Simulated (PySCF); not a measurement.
C3H2F4, SMILES C(=C\F)/C(F)(F)F. Atoms are numbered in the order given.

```xyz
9

F      0.1612    -2.8433     0.0000
C     -0.2844    -1.5938     0.0000
C      0.5423    -0.5540     0.0000
C      0.0330     0.8517     0.0000
F      0.4634     1.5245    -1.0784
F      0.4634     1.5245     1.0784
F     -1.3096     0.9039     0.0000
H     -1.3765    -1.5230     0.0000
H      1.6267    -0.6874     0.0000
```

Coordinates come from a ωB97X-D3(BJ)/def2-SVP optimisation.

Level of theory: PBE/def2-TZVP (PySCF).

Atomic charges (e):

```tsv
atom	meta-Löwdin	Mulliken	IAO
F1	-0.22	-0.13	-0.23
C2	0.19	[?]	0.17
C3	-0.23	-0.22	-0.27
C4	0.74	[?]	0.78
F5	-0.25	-0.13	-0.27
F6	-0.25	-0.13	-0.27
F7	-0.26	-0.14	-0.27
H8	0.14	[?]	0.17
H9	0.15	0.14	0.19
```

Question: Some entries are withheld; supply them. (The exact figures need the calculation; the answer reports its results.)

Answer: 
- C2, Mulliken: 0.08
- C4, Mulliken: 0.39
- H8, Mulliken: 0.13

Computed Mayer and Wiberg (Löwdin basis) orders of the bonds:
| bond | Mayer | Wiberg |
|---|---|---|
| F1–C2 | 1.11 | 1.82 |
| C2–C3 | 1.84 | 2.04 |
| C3–C4 | 1.03 | 1.17 |
| C4–F5 | 1.18 | 1.77 |
| C4–F6 | 1.18 | 1.77 |
| C4–F7 | 1.17 | 1.75 |
| C2–H8 | 0.96 | 0.86 |
| C3–H9 | 0.93 | 0.81 |
